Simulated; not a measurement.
# Ge29H34(F)2 nanodot, groups spread as far apart as possible (charge 0, multiplicity 1)

The numbers are results of PBE-D3(BJ)/def2-SVP, not measurements.

```
Property                                        Result
--------------------------------------  --------------
HOMO                                          -5.98 eV
dipole moment                                   1.42 D
LUMO                                          -2.53 eV
HOMO–LUMO gap                                  3.45 eV
vertical ionisation energy (Delta-SCF)         7.31 eV
total energy                            -60437.1475 Ha
```

Bonds (Å): Ge1–Ge2 2.465, Ge1–Ge3 2.462, Ge1–Ge4 2.462, Ge1–Ge5 2.465, Ge2–Ge6 2.464, Ge2–Ge8 2.460, Ge2–Ge11 2.460, Ge3–Ge7 2.462, Ge3–Ge9 2.461, Ge3–Ge12 2.462, Ge4–Ge10 2.462, Ge4–Ge14 2.461, Ge4–Ge15 2.462, Ge5–Ge13 2.460, Ge5–Ge16 2.460, Ge5–Ge17 2.464, Ge6–Ge18 2.459, Ge6–Ge20 2.459, Ge6–F64 1.787, Ge7–Ge18 2.458, Ge7–Ge21 2.454, Ge7–H30 1.562, Ge8–Ge19 2.453, Ge8–Ge22 2.454, Ge8–H31 1.560, Ge9–Ge19 2.454, Ge9–Ge23 2.454, Ge9–H32 1.562, Ge10–Ge20 2.458, Ge10–Ge21 2.454, Ge10–H33 1.562, Ge11–Ge24 2.453, Ge11–Ge25 2.454, Ge11–H34 1.560, Ge12–Ge26 2.454, Ge12–Ge27 2.458, Ge12–H35 1.562, Ge13–Ge22 2.454, Ge13–Ge23 2.453, Ge13–H36 1.560, Ge14–Ge24 2.454, Ge14–Ge28 2.454, Ge14–H37 1.562, Ge15–Ge26 2.454, Ge15–Ge29 2.458, Ge15–H38 1.562, Ge16–Ge25 2.454, Ge16–Ge28 2.453, Ge16–H39 1.560, Ge17–Ge27 2.459, Ge17–Ge29 2.459, Ge17–F65 1.787, Ge18–H40 1.559, Ge18–H41 1.551, Ge19–H42 1.552, Ge19–H43 1.559, Ge20–H44 1.559, Ge20–H45 1.551, Ge21–H46 1.559, Ge21–H47 1.552, Ge22–H48 1.560, Ge22–H49 1.553, Ge23–H50 1.559, Ge23–H51 1.552, Ge24–H52 1.552, Ge24–H53 1.559, Ge25–H54 1.553, Ge25–H55 1.560, Ge26–H56 1.552, Ge26–H57 1.559, Ge27–H58 1.551, Ge27–H59 1.559, Ge28–H60 1.559, Ge28–H61 1.552, Ge29–H62 1.551, Ge29–H63 1.559. Angles (°): Ge2–Ge1–Ge3 109.6, Ge2–Ge1–Ge4 109.6, Ge2–Ge1–Ge5 108.5, Ge3–Ge1–Ge4 109.8, Ge3–Ge1–Ge5 109.6, Ge4–Ge1–Ge5 109.6, Ge1–Ge2–Ge6 107.0, Ge1–Ge2–Ge8 109.6, Ge1–Ge2–Ge11 109.6, Ge6–Ge2–Ge8 110.2, Ge6–Ge2–Ge11 110.2, Ge8–Ge2–Ge11 110.3, Ge1–Ge3–Ge7 109.3, Ge1–Ge3–Ge9 109.3, Ge1–Ge3–Ge12 109.3, Ge7–Ge3–Ge9 110.0, Ge7–Ge3–Ge12 109.1, Ge9–Ge3–Ge12 110.0, Ge1–Ge4–Ge10 109.3, Ge1–Ge4–Ge14 109.3, Ge1–Ge4–Ge15 109.3, Ge10–Ge4–Ge14 110.0, Ge10–Ge4–Ge15 109.1, Ge14–Ge4–Ge15 110.0, Ge1–Ge5–Ge13 109.6, Ge1–Ge5–Ge16 109.6, Ge1–Ge5–Ge17 107.0, Ge13–Ge5–Ge16 110.3, Ge13–Ge5–Ge17 110.2, Ge16–Ge5–Ge17 110.2, Ge2–Ge6–Ge18 114.2, Ge2–Ge6–Ge20 114.2, Ge2–Ge6–F64 106.5, Ge18–Ge6–Ge20 104.9, Ge18–Ge6–F64 108.4, Ge20–Ge6–F64 108.4, Ge3–Ge7–Ge18 112.6, Ge3–Ge7–Ge21 112.6, Ge3–Ge7–H30 108.8, Ge18–Ge7–Ge21 103.7, Ge18–Ge7–H30 109.3, Ge21–Ge7–H30 109.6, Ge2–Ge8–Ge19 112.4, Ge2–Ge8–Ge22 111.9, Ge2–Ge8–H31 108.5, Ge19–Ge8–Ge22 104.1, Ge19–Ge8–H31 110.0, Ge22–Ge8–H31 109.9, Ge3–Ge9–Ge19 112.2, Ge3–Ge9–Ge23 112.2, Ge3–Ge9–H32 108.4, Ge19–Ge9–Ge23 104.5, Ge19–Ge9–H32 109.7, Ge23–Ge9–H32 109.7, Ge4–Ge10–Ge20 112.6, Ge4–Ge10–Ge21 112.6, Ge4–Ge10–H33 108.8, Ge20–Ge10–Ge21 103.7, Ge20–Ge10–H33 109.3, Ge21–Ge10–H33 109.6, Ge2–Ge11–Ge24 112.4, Ge2–Ge11–Ge25 111.9, Ge2–Ge11–H34 108.5, Ge24–Ge11–Ge25 104.1, Ge24–Ge11–H34 110.0, Ge25–Ge11–H34 109.9, Ge3–Ge12–Ge26 112.6, Ge3–Ge12–Ge27 112.6, Ge3–Ge12–H35 108.8, Ge26–Ge12–Ge27 103.7, Ge26–Ge12–H35 109.6, Ge27–Ge12–H35 109.3, Ge5–Ge13–Ge22 111.9, Ge5–Ge13–Ge23 112.4, Ge5–Ge13–H36 108.5, Ge22–Ge13–Ge23 104.1, Ge22–Ge13–H36 109.9, Ge23–Ge13–H36 110.0, Ge4–Ge14–Ge24 112.2, Ge4–Ge14–Ge28 112.2, Ge4–Ge14–H37 108.4, Ge24–Ge14–Ge28 104.5, Ge24–Ge14–H37 109.7, Ge28–Ge14–H37 109.7, Ge4–Ge15–Ge26 112.6, Ge4–Ge15–Ge29 112.6, Ge4–Ge15–H38 108.8, Ge26–Ge15–Ge29 103.7, Ge26–Ge15–H38 109.6, Ge29–Ge15–H38 109.3, Ge5–Ge16–Ge25 111.9, Ge5–Ge16–Ge28 112.4, Ge5–Ge16–H39 108.5, Ge25–Ge16–Ge28 104.1, Ge25–Ge16–H39 109.9, Ge28–Ge16–H39 110.0, Ge5–Ge17–Ge27 114.2, Ge5–Ge17–Ge29 114.2, Ge5–Ge17–F65 106.5, Ge27–Ge17–Ge29 104.9, Ge27–Ge17–F65 108.4, Ge29–Ge17–F65 108.4, Ge6–Ge18–Ge7 107.1, Ge6–Ge18–H40 107.7, Ge6–Ge18–H41 112.9, Ge7–Ge18–H40 107.6, Ge7–Ge18–H41 112.9, H40–Ge18–H41 108.5, Ge8–Ge19–Ge9 109.2, Ge8–Ge19–H42 112.3, Ge8–Ge19–H43 107.5, Ge9–Ge19–H42 112.1, Ge9–Ge19–H43 107.5, H42–Ge19–H43 107.9, Ge6–Ge20–Ge10 107.1, Ge6–Ge20–H44 107.7, Ge6–Ge20–H45 112.9, Ge10–Ge20–H44 107.6, Ge10–Ge20–H45 112.9, H44–Ge20–H45 108.5, Ge7–Ge21–Ge10 109.3, Ge7–Ge21–H46 107.5, Ge7–Ge21–H47 112.1, Ge10–Ge21–H46 107.5, Ge10–Ge21–H47 112.1, H46–Ge21–H47 108.0, Ge8–Ge22–Ge13 109.4, Ge8–Ge22–H48 107.4, Ge8–Ge22–H49 112.2, Ge13–Ge22–H48 107.4, Ge13–Ge22–H49 112.2, H48–Ge22–H49 108.0, Ge9–Ge23–Ge13 109.2, Ge9–Ge23–H50 107.5, Ge9–Ge23–H51 112.1, Ge13–Ge23–H50 107.5, Ge13–Ge23–H51 112.3, H50–Ge23–H51 107.9, Ge11–Ge24–Ge14 109.2, Ge11–Ge24–H52 112.3, Ge11–Ge24–H53 107.5, Ge14–Ge24–H52 112.1, Ge14–Ge24–H53 107.5, H52–Ge24–H53 107.9, Ge11–Ge25–Ge16 109.4, Ge11–Ge25–H54 112.2, Ge11–Ge25–H55 107.4, Ge16–Ge25–H54 112.2, Ge16–Ge25–H55 107.4, H54–Ge25–H55 108.0, Ge12–Ge26–Ge15 109.3, Ge12–Ge26–H56 112.1, Ge12–Ge26–H57 107.5, Ge15–Ge26–H56 112.1, Ge15–Ge26–H57 107.5, H56–Ge26–H57 108.0, Ge12–Ge27–Ge17 107.1, Ge12–Ge27–H58 112.9, Ge12–Ge27–H59 107.6, Ge17–Ge27–H58 112.9, Ge17–Ge27–H59 107.7, H58–Ge27–H59 108.5, Ge14–Ge28–Ge16 109.2, Ge14–Ge28–H60 107.5, Ge14–Ge28–H61 112.1, Ge16–Ge28–H60 107.5, Ge16–Ge28–H61 112.3, H60–Ge28–H61 107.9, Ge15–Ge29–Ge17 107.1, Ge15–Ge29–H62 112.9, Ge15–Ge29–H63 107.6, Ge17–Ge29–H62 112.9, Ge17–Ge29–H63 107.7, H62–Ge29–H63 108.5.
Charge 0, spin multiplicity 1.
